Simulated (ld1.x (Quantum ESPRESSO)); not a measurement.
# Pseudopotential generation for Er: PAW, PBE, scalar-relativistic.

ld1.x (Quantum ESPRESSO) 7.5 was run on this input:

```
&input
   title='Er', zed=68., rel=1, dft='PBE', iswitch=3,
   config='[Xe] 4f12 5d0 6s2 6p0',
   nld=4, rlderiv=3.85, eminld=-6.0, emaxld=5.0, deld=0.02
 /
 &inputp
   pseudotype=3, lpaw=.true., tm=.true., lloc=-1, rcloc=2.85,
   nlcc=.true., new_core_ps=.true., rcore=0.65,
   which_augfun='BG', rmatch_augfun=0.85,
   file_pseudopw='Er.UPF', file_wfcaegen='ae.wfc', file_wfcncgen='nc.wfc', file_beta='beta', file_chi='chi', file_wfcusgen='us.wfc'
 /
8
5S  1  0   2.00   0.00  1.80  2.20  0.0
6S  2  0   2.00   0.00  1.80  2.20  0.0
5P  2  1   6.00   0.00  2.00  2.40  0.0
6P  3  1   0.00   0.00  2.00  2.40  0.0
5D  3  2   0.00   0.00  3.10  3.55  0.0
5D  3  2   0.00   1.80  3.10  3.55  0.0
4F  4  3  12.00   0.00  0.95  1.10  0.0
4F  4  3   0.00   0.90  0.95  1.10  0.0
 &test
   configts(1)='4f12 5s2 5p6 5d0 6s2 6p0'
 /
```

Command:

```bash
ld1.x < Er.in > Er.out
```

Resulting log (shortened: banner, matrices, multipoles, cross overlaps and the repeated all-electron block are left out):

```
Program LD1 v.7.5
     --------------------------- All-electron run ----------------------------

     Er
     scalar relativistic calculation

     atomic number is 68.00
     dft =PBE   lsd =0 sic =0 latt =0  beta=0.20 tr2=1.0E-14
     Exchange-correlation= PBE
                           (   1   4   3   4   0   0   0)
     mesh =1267 r(mesh) = 100.03222 a.u. xmin = -7.00 dx = 0.01250
     1 Ry =  13.60569312 eV, c = 137.03599908

     n l     nl                  e(Ry)          e(Ha)          e(eV)
     1 0     1S 1( 2.00)     -4217.1390     -2108.5695    -57377.0984
     2 0     2S 1( 2.00)      -708.4555      -354.2277     -9639.0275
     2 1     2P 1( 6.00)      -626.5417      -313.2708     -8524.5339
     3 0     3S 1( 2.00)      -158.7371       -79.3686     -2159.7284
     3 1     3P 1( 6.00)      -133.8243       -66.9122     -1820.7729
     4 0     4S 1( 2.00)       -31.3107       -15.6554      -426.0042
     4 1     4P 1( 6.00)       -23.1195       -11.5597      -314.5563
     3 2     3D 1(10.00)      -102.6649       -51.3324     -1396.8267
     5 0     5S 1( 2.00)        -3.8116        -1.9058       -51.8596
     5 1     5P 1( 6.00)        -1.9391        -0.9695       -26.3823
     4 2     4D 1(10.00)       -12.1529        -6.0764      -165.3484
     4 3     4F 1(12.00)        -0.2304        -0.1152        -3.1351
     5 2     5D 1( 0.00)        -0.0672        -0.0336        -0.9139
     6 0     6S 1( 2.00)        -0.2816        -0.1408        -3.8307
     6 1     6P 1( 0.00)        -0.0833        -0.0416        -1.1331

     final scf error:  7.5E-15 reached in  36 iterations

     Etot =  -26172.745710 Ry,  -13086.372855 Ha, -356098.346315 eV

     Ekin =   28379.594836 Ry,   14189.797418 Ha,  386124.058287 eV
     Encl =  -64237.700355 Ry,  -32118.850178 Ha, -873998.437961 eV
     Eh   =   10240.621545 Ry,    5120.310772 Ha,  139330.754124 eV
     Exc  =    -555.261735 Ry,    -277.630867 Ha,   -7554.720765 eV

     normalization and overlap integrals

     s(1S/1S) =  1.000000  <r> =   0.0204  <r2> =    0.0006  r(max) =   0.0128
     s(2S/2S) =  1.000000  <r> =   0.0865  <r2> =    0.0088  r(max) =   0.0728
     s(2P/2P) =  1.000000  <r> =   0.0767  <r2> =    0.0072  r(max) =   0.0596
     s(3S/3S) =  1.000000  <r> =   0.2253  <r2> =    0.0580  r(max) =   0.2081
     s(3P/3P) =  1.000000  <r> =   0.2245  <r2> =    0.0584  r(max) =   0.2030
     s(4S/4S) =  1.000000  <r> =   0.5081  <r2> =    0.2915  r(max) =   0.4750
     s(4P/4P) =  1.000000  <r> =   0.5390  <r2> =    0.3307  r(max) =   0.4931
     s(3D/3D) =  1.000000  <r> =   0.2038  <r2> =    0.0487  r(max) =   0.1662
     s(5S/5S) =  1.000000  <r> =   1.2532  <r2> =    1.7706  r(max) =   1.1113
     s(5P/5P) =  1.000000  <r> =   1.4970  <r2> =    2.5602  r(max) =   1.2751
     s(4D/4D) =  1.000000  <r> =   0.5837  <r2> =    0.3958  r(max) =   0.5120
     s(4F/4F) =  1.000000  <r> =   0.8327  <r2> =    0.9773  r(max) =   0.5120
     s(5D/5D) =  1.000000  <r> =   3.6848  <r2> =   17.9426  r(max) =   2.1022
     s(6S/6S) =  1.000000  <r> =   4.0183  <r2> =   18.4506  r(max) =   3.3804
     s(6P/6P) =  1.000000  <r> =   5.8984  <r2> =   40.3831  r(max) =   4.7374

     ------------------------ End of All-electron run ------------------------

     --------------------- Generating PAW atomic setup --------------------

      Generating local potential from pseudized AE potential:
      Matching radius rcloc =   2.8500

      Local pseudo, rcloc= 2.873 Estimated cut-off energy=     2.97 Ry

      Computing core charge for nlcc:

       r > 0.66 : true rho core
      Core charge pseudized with two Bessel functions
      Integrated core pseudo-charge :  27.07
      Wfc-us  5S rcutus= 2.183  Estimated cut-off energy=    11.77 Ry
      Wfc-us  6S rcutus= 2.183  Estimated cut-off energy=    23.93 Ry
      Wfc-us  5P rcutus= 2.412  Estimated cut-off energy=    14.66 Ry
      Wfc-us  6P rcutus= 2.412  Estimated cut-off energy=    27.14 Ry
      Wfc-us  5D rcutus= 3.510  Estimated cut-off energy=     9.20 Ry
      Wfc-us  5D rcutus= 3.510  Estimated cut-off energy=     9.15 Ry
      Wfc-us  4F rcutus= 1.111  Estimated cut-off energy=   127.94 Ry
      Wfc-us  4F rcutus= 1.111  Estimated cut-off energy=   141.89 Ry

     Required augmentation: BG   radius:    0.850000
     Message from routine us2paw:
     WARNING: using Bloechl style augmentation functions is not a good idea, as analytical overlap are not implemented in pwscf: use BESSEL or GAUSS instead.
     Message from routine us2paw:
     WARNING: using Bloechl style augmentation functions is not a good idea, as analytical overlap are not implemented in pwscf: use BESSEL or GAUSS instead.
     Message from routine us2paw:
     WARNING: using Bloechl style augmentation functions is not a good idea, as analytical overlap are not implemented in pwscf: use BESSEL or GAUSS instead.
     Message from routine us2paw:
     WARNING: using Bloechl style augmentation functions is not a good idea, as analytical overlap are not implemented in pwscf: use BESSEL or GAUSS instead.
     [... 1 repeated lines left out ...]
     WARNING: using Bloechl style augmentation functions is not a good idea, as analytical overlap are not implemented in pwscf: use BESSEL or GAUSS instead.
     [... 1 repeated lines left out ...]
     WARNING: using Bloechl style augmentation functions is not a good idea, as analytical overlap are not implemented in pwscf: use BESSEL or GAUSS instead.
     [... 1 repeated lines left out ...]
     WARNING: using Bloechl style augmentation functions is not a good idea, as analytical overlap are not implemented in pwscf: use BESSEL or GAUSS instead.
     [... 1 repeated lines left out ...]
     WARNING: using Bloechl style augmentation functions is not a good idea, as analytical overlap are not implemented in pwscf: use BESSEL or GAUSS instead.
     [... 1 repeated lines left out ...]
     WARNING: using Bloechl style augmentation functions is not a good idea, as analytical overlap are not implemented in pwscf: use BESSEL or GAUSS instead.
     [... 1 repeated lines left out ...]
     WARNING: using Bloechl style augmentation functions is not a good idea, as analytical overlap are not implemented in pwscf: use BESSEL or GAUSS instead.
     [... 1 repeated lines left out ...]
     WARNING: using Bloechl style augmentation functions is not a good idea, as analytical overlap are not implemented in pwscf: use BESSEL or GAUSS instead.
     [... 1 repeated lines left out ...]
     WARNING: using Bloechl style augmentation functions is not a good idea, as analytical overlap are not implemented in pwscf: use BESSEL or GAUSS instead.
     [... 1 repeated lines left out ...]
     WARNING: using Bloechl style augmentation functions is not a good idea, as analytical overlap are not implemented in pwscf: use BESSEL or GAUSS instead.
     [... 1 repeated lines left out ...]
     WARNING: using Bloechl style augmentation functions is not a good idea, as analytical overlap are not implemented in pwscf: use BESSEL or GAUSS instead.
     [... 1 repeated lines left out ...]
     WARNING: using Bloechl style augmentation functions is not a good idea, as analytical overlap are not implemented in pwscf: use BESSEL or GAUSS instead.
     [... 1 repeated lines left out ...]
     WARNING: using Bloechl style augmentation functions is not a good idea, as analytical overlap are not implemented in pwscf: use BESSEL or GAUSS instead.
     [... 1 repeated lines left out ...]
     WARNING: using Bloechl style augmentation functions is not a good idea, as analytical overlap are not implemented in pwscf: use BESSEL or GAUSS instead.
     [... 1 repeated lines left out ...]
     WARNING: using Bloechl style augmentation functions is not a good idea, as analytical overlap are not implemented in pwscf: use BESSEL or GAUSS instead.
     [... 1 repeated lines left out ...]
     WARNING: using Bloechl style augmentation functions is not a good idea, as analytical overlap are not implemented in pwscf: use BESSEL or GAUSS instead.
     [... 1 repeated lines left out ...]
     WARNING: using Bloechl style augmentation functions is not a good idea, as analytical overlap are not implemented in pwscf: use BESSEL or GAUSS instead.
     [... 1 repeated lines left out ...]
     WARNING: using Bloechl style augmentation functions is not a good idea, as analytical overlap are not implemented in pwscf: use BESSEL or GAUSS instead.
     [... 1 repeated lines left out ...]
     WARNING: using Bloechl style augmentation functions is not a good idea, as analytical overlap are not implemented in pwscf: use BESSEL or GAUSS instead.
     [... 1 repeated lines left out ...]
     WARNING: using Bloechl style augmentation functions is not a good idea, as analytical overlap are not implemented in pwscf: use BESSEL or GAUSS instead.
     [... 1 repeated lines left out ...]
     WARNING: using Bloechl style augmentation functions is not a good idea, as analytical overlap are not implemented in pwscf: use BESSEL or GAUSS instead.
     [... 1 repeated lines left out ...]
     WARNING: using Bloechl style augmentation functions is not a good idea, as analytical overlap are not implemented in pwscf: use BESSEL or GAUSS instead.
     [... 1 repeated lines left out ...]
     WARNING: using Bloechl style augmentation functions is not a good idea, as analytical overlap are not implemented in pwscf: use BESSEL or GAUSS instead.
     [... 1 repeated lines left out ...]
     WARNING: using Bloechl style augmentation functions is not a good idea, as analytical overlap are not implemented in pwscf: use BESSEL or GAUSS instead.
     [... 1 repeated lines left out ...]
     WARNING: using Bloechl style augmentation functions is not a good idea, as analytical overlap are not implemented in pwscf: use BESSEL or GAUSS instead.
     [... 1 repeated lines left out ...]
     WARNING: using Bloechl style augmentation functions is not a good idea, as analytical overlap are not implemented in pwscf: use BESSEL or GAUSS instead.
     [... 1 repeated lines left out ...]
     WARNING: using Bloechl style augmentation functions is not a good idea, as analytical overlap are not implemented in pwscf: use BESSEL or GAUSS instead.
     Gaussians generated with zeta:    46.761462

     Estimated PAW energy = -886.036493 Ryd

     ------------------- End of pseudopotential generation -------------------

     Computing logarithmic derivative in   3.85458
     Computing logarithmic derivative in   3.85458
     Computing the partial wave expansion
     R is outside the sphere for l=    0 j= 0.00
     R is outside the sphere for l=    0 j= 0.00
     R is outside the sphere for l=    1 j= 0.00
     R is outside the sphere for l=    1 j= 0.00
     R is outside the sphere for l=    2 j= 0.00
     R is outside the sphere for l=    2 j= 0.00
     R is outside the sphere for l=    3 j= 0.00
     R is outside the sphere for l=    3 j= 0.00

     ---------------------- Testing the pseudopotential ----------------------

     Er
     scalar relativistic calculation

     atomic number is 68.00   valence charge is 22.00
     dft = SLA  PW   PBX  PBC   lsd =0 sic =0 latt =0  beta=0.20 tr2=1.0E-14
     mesh =1267 r(mesh) = 100.03222 xmin = -7.00 dx = 0.01250

     n l     nl             e AE (Ry)        e PS (Ry)    De AE-PS (Ry)
     4 3     4F   1(12.00)       -0.23043       -0.23074        0.00032
     1 0     5S   1( 2.00)       -3.81161       -3.81181        0.00020
     2 1     5P   1( 6.00)       -1.93906       -1.93929        0.00022
     3 2     5D   1( 0.00)       -0.06717       -0.06729        0.00012
     2 0     6S   1( 2.00)       -0.28155       -0.28161        0.00006
     3 1     6P   1( 0.00)       -0.08328       -0.08333        0.00005

     eps = 4.2E-15  iter = 20

     Etot =  -26172.745710 Ry,  -13086.372855 Ha, -356098.346315 eV
     Etotps =  -886.036521 Ry,    -443.018260 Ha,  -12055.140995 eV

     Ekin =     716.183961 Ry,     358.091981 Ha,    9744.179195 eV
     Encl =   -1420.209728 Ry,    -710.104864 Ha,  -19322.937725 eV
     Ehrt =     373.250475 Ry,     186.625238 Ha,    5078.331421 eV
     Ecxc =    -555.261229 Ry,    -277.630615 Ha,   -7554.713887 eV
     (Ecc =    -111.546101 Ry,     -55.773051 Ha,   -1517.662026 eV)

     ---------------------- End of pseudopotential test ----------------------
```

Generation and configuration tests took about 2.6 s on one core of a shared server CPU.

Transferability test of the new file with ld1.x, input:

```
&input
   title='Er', zed=68., rel=1, dft='PBE', iswitch=2,
   config='[Xe] 4f12 5d0 6s2 6p0'
 /
 &test
   file_pseudo='Er.UPF', nconf=8,
   configts(1)='4f12 5s2 5p6 5d0 6s2 6p0',
   configts(2)='4f12 5s2 5p6 5d0 6s1 6p0',
   configts(3)='4f12 5s2 5p6 5d0 6s0 6p0',
   configts(4)='4f11 5s2 5p6 5d0 6s0 6p0',
   configts(5)='4f11 5s2 5p6 5d1 6s2 6p0',
   configts(6)='4f12 5s2 5p6 5d0 6s1 6p1',
   configts(7)='4f12 5s2 5p6 5d1 6s0 6p0',
   configts(8)='4f11 5s2 5p6 5d0 6s2 6p0'
 /
```

```bash
ld1.x < Er.test.in > Er.test.out
```

Pseudopotential blocks of its output, shortened (energy terms left out; the distinct warnings before each block abridged to one line each):

```
     ---------------------- Testing the pseudopotential ----------------------

     n l     nl             e AE (Ry)        e PS (Ry)    De AE-PS (Ry)
     4 3     4F   1(12.00)       -0.23043       -0.23074        0.00032
     1 0     5S   1( 2.00)       -3.81161       -3.81181        0.00020
     2 1     5P   1( 6.00)       -1.93906       -1.93929        0.00022
     3 2     5D   1( 0.00)       -0.06717       -0.06729        0.00012
     2 0     6S   1( 2.00)       -0.28155       -0.28161        0.00006
     3 1     6P   1( 0.00)       -0.08328       -0.08333        0.00005

     eps = 5.5E-15  iter = 20

     Etot =  -26172.745710 Ry,  -13086.372855 Ha, -356098.346315 eV
     Etotps =  -886.036521 Ry,    -443.018260 Ha,  -12055.140994 eV

     ---------------------- End of pseudopotential test ----------------------

          ---------------------- Testing the pseudopotential ----------------------

     n l     nl             e AE (Ry)        e PS (Ry)    De AE-PS (Ry)
     4 3     4F   1(12.00)       -0.71428       -0.69947       -0.01481  !
     1 0     5S   1( 2.00)       -4.30073       -4.29766       -0.00307
     2 1     5P   1( 6.00)       -2.42710       -2.41821       -0.00888  !
     3 2     5D   1( 0.00)       -0.48993       -0.48235       -0.00758  !
     2 0     6S   1( 1.00)       -0.66574       -0.66871        0.00297
     3 1     6P   1( 0.00)       -0.40271       -0.40480        0.00209

     eps = 6.9E-15  iter = 26

     Etot =  -26172.276656 Ry,  -13086.138328 Ha, -356091.964506 eV
     Etotps =  -885.566220 Ry,    -442.783110 Ha,  -12048.742229 eV
     dEtot_ae =       0.469054 Ry
     dEtot_ps =       0.470301 Ry,   Delta E=      -0.001246 Ry

     ---------------------- End of pseudopotential test ----------------------

          Warning: n=4, l=3 expected 0 nodes, found 1
     ---------------------- Testing the pseudopotential ----------------------

     n l     nl             e AE (Ry)        e PS (Ry)    De AE-PS (Ry)
     4 3     4F   1(12.00)       -1.28158       -1.23791       -0.04367  !
     1 0     5S   1( 2.00)       -4.87461       -4.87067       -0.00394
     2 1     5P   1( 6.00)       -2.99670       -2.97447       -0.02223  !
     3 2     5D   1( 0.00)       -0.99065       -0.96456       -0.02609  !
     2 0     6S   1( 0.00)       -1.09388       -1.11439        0.02051  !
     3 1     6P   1( 0.00)       -0.75666       -0.77738        0.02073  !

     eps = 9.5E-16  iter = 26

     Etot =  -26171.398004 Ry,  -13085.699002 Ha, -356080.009848 eV
     Etotps =  -884.678202 Ry,    -442.339101 Ha,  -12036.660132 eV
     dEtot_ae =       1.347706 Ry
     dEtot_ps =       1.358318 Ry,   Delta E=      -0.010613 Ry

     ---------------------- End of pseudopotential test ----------------------
```

The test run then stopped with an error in new_paw_hamiltonian: “negative rho”.
